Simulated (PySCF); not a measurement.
`C#C[Si@H](P)[C@H](C)OC`, C5H11OPSi

Geometry:
| atom | x (Å) | y (Å) | z (Å) |
| --- | --- | --- | --- |
| C1 | 3.240 | 1.377 | -1.607 |
| C2 | 2.507 | 0.812 | -0.839 |
| Si3 | 1.387 | -0.113 | 0.314 |
| P4 | 1.112 | -2.243 | -0.291 |
| C5 | -0.441 | 0.442 | 0.050 |
| C6 | -0.983 | 1.349 | 1.147 |
| O7 | -1.110 | -0.815 | -0.007 |
| C8 | -2.384 | -0.805 | -0.593 |
| H9 | 3.880 | 1.879 | -2.275 |
| H10 | 1.845 | 0.215 | 1.677 |
| H11 | 0.592 | -2.648 | 0.925 |
| H12 | 2.393 | -2.664 | 0.054 |
| H13 | -0.555 | 0.951 | -0.919 |
| H14 | -0.936 | 0.842 | 2.108 |
| H15 | -2.017 | 1.635 | 0.958 |
| H16 | -0.382 | 2.253 | 1.197 |
| H17 | -3.109 | -0.265 | 0.026 |
| H18 | -2.355 | -0.348 | -1.590 |
| H19 | -2.692 | -1.846 | -0.682 |

Level of theory: PySCF 2.14.0, TDDFT B3LYP/def2-SVPD circular dichroism and optical rotation, one conformer, gas phase. Geometry: GFN2-xTB.

The molecule is flexible and this is one conformer; a measurement averages over conformers.

(1) What are the CIP labels of the stereocentres?

(2) Which excitations and rotatory strengths does the calculation give?

Answers

(1) Si3 S, C5 R.

(2) Rotatory strengths R in 10⁻⁴⁰ esu² cm², velocity form and length form (origin at the centre of mass); f in length form.
| state | E (eV) | λ (nm) | f | R (velocity) | R (length) | main |
| --- | --- | --- | --- | --- | --- | --- |
| 1 | 5.52 | 225 | 0.074 | -0.4 | -0.9 | HOMO→LUMO 0.91 |
| 2 | 5.81 | 213 | 0.012 | -21.8 | -21.8 | HOMO→LUMO+1 0.72 |
| 3 | 5.87 | 211 | 0.006 | +17.4 | +16.7 | HOMO−1→LUMO 0.55, HOMO−3→LUMO 0.23 |
| 4 | 6.14 | 202 | 0.005 | +0.1 | -0.1 | HOMO−2→LUMO 0.54, HOMO−1→LUMO+1 0.17 |
| 5 | 6.35 | 195 | 0.001 | +6.0 | +5.5 | HOMO−3→LUMO 0.49, HOMO−1→LUMO 0.31 |
| 6 | 6.37 | 195 | 0.014 | -23.3 | -22.8 | HOMO−2→LUMO+1 0.48, HOMO→LUMO+2 0.24 |
| 7 | 6.47 | 192 | 0.007 | +15.0 | +14.5 | HOMO→LUMO+2 0.64, HOMO−2→LUMO+1 0.19 |
| 8 | 6.51 | 191 | 0.071 | -26.1 | -25.1 | HOMO→LUMO+3 0.71 |

Among the states computed, the strongest CD band (largest |R|) is state 8. The largest dissymmetry factor in size, g = 4R/(D+G), with D and G the electric and magnetic dipole strengths, is +0.037 for state 5 (velocity form, f = 0.002), among bands with |R| over 0.5. The mirror image has the same energies and oscillator strengths and all R with the opposite sign.

Cost: the PySCF run behind this (19 atoms in its input) needed 2.1 min of wall time on one thread of Arm Neoverse V1, with a peak memory of 1.1 GiB. The host was shared, so the time is rough.
